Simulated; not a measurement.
Reaction (ligand exchange at the In–N bond): `CC(C)(C)[NH][InH2]` + ethanol → `CC[O][InH2]` + tert-butylamine

Computed with an electronic-structure code on PBE0-D4/def2-TZVP structures; ΔE is electronic, products minus reactants. CCSD(T)/CBS adds triple-zeta CCSD(T) − MP2 to the extrapolated MP2 energy (def2 sets, frozen cores). Functionals use def2-TZVPP. def2 core potentials past Kr. For In outer-core shells are correlated without core-valence functions, which leaves a few kJ/mol of doubt a bond. Each species was taken in one conformer, which may not be the lowest.

Problem. Is it downhill or uphill in electronic energy at CCSD(T)/CBS, and by how much? (Estimate.)

Solution. Computed: Downhill: ΔE = -9.8 kJ/mol.

Problem. What do these levels give: PBE-D4, r2SCAN-D4, r2SCAN0-D4, ωB97M-V, PBE0, r2SCANh, BHLYP, CAM-B3LYP, LC-ωPBE, MP2/def2-SVP, CCSD/def2-SVP, SCS-MP2/def2-TZVPP? (Estimate.)

Solution. Computed: PBE-D4 -13.4, r2SCAN-D4 -16.6, r2SCAN0-D4 -14.1, ωB97M-V -13.2, PBE0 -14.3, r2SCANh -16.6, BHLYP -18.8, CAM-B3LYP -18.1, LC-ωPBE -15.1, MP2/def2-SVP -11.3, CCSD/def2-SVP -13.4, SCS-MP2/def2-TZVPP -8.4 kJ/mol.

Largest T1 diagnostic among the species: 0.016.

Leaving LDA and LC-ωPBE aside and taking each functional with its dispersion term where it has one, the values, not all of them listed here, spread over 9.8 kJ/mol, from B97M-V to PBE-QIDH. LDA lies +7.5 kJ/mol from PBE without D4. The D4 term adds +4.6 kJ/mol with B3LYP and +2.8 kJ/mol with PBE0; it sums over pairs of atoms, weighted by their polarisabilities, and B3LYP, whose exchange is more repulsive, gets the larger term.

B3LYP here is the variant with VWN-RPA as its local correlation; programs differ in this.

Wall-clock times of runs on species here (9 to 18 atoms): PBE-D4/def2-TZVPP single point (4 runs), 2.1 to 5.5 s each on 2 to 4 threads, plus one NVIDIA H100 GPU for one of the runs; PBE0-D4/def2-TZVP vibrational analysis (3 runs), 63 s to 5.3 min each on 2 to 4 threads. The processor wasn't recorded. Some GPUs were shared with other jobs. The program was a development build.
